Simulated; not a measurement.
Molecule: sum formula BeHSBr (charge 0, singlet). SMILES: [Br][Be][SH]

Atoms: Be1, Br2, S3, H4. Bonds: Be1-Br2, Be1-S3, S3-H4.

Optimised bond lengths (Å) and angles (degrees) at several levels: HF/def2-TZVP with the program; PBE/def2-TZVP with the program; B3LYP-D3(BJ)/def2-TZVP with the program.

```
coordinate  HF/def2-TZVP  PBE/def2-TZVP  B3LYP-D3(BJ)/def2-TZVP
----------  ------------  -------------  ----------------------
Be1-Br2            1.973          1.967                   1.961
Be1-S3             1.911          1.906                   1.900
S3-H4              1.332          1.357                   1.347
Br2-Be1-S3         179.4          178.8                   179.0
Be1-S3-H4           94.3           91.0                    92.2
```
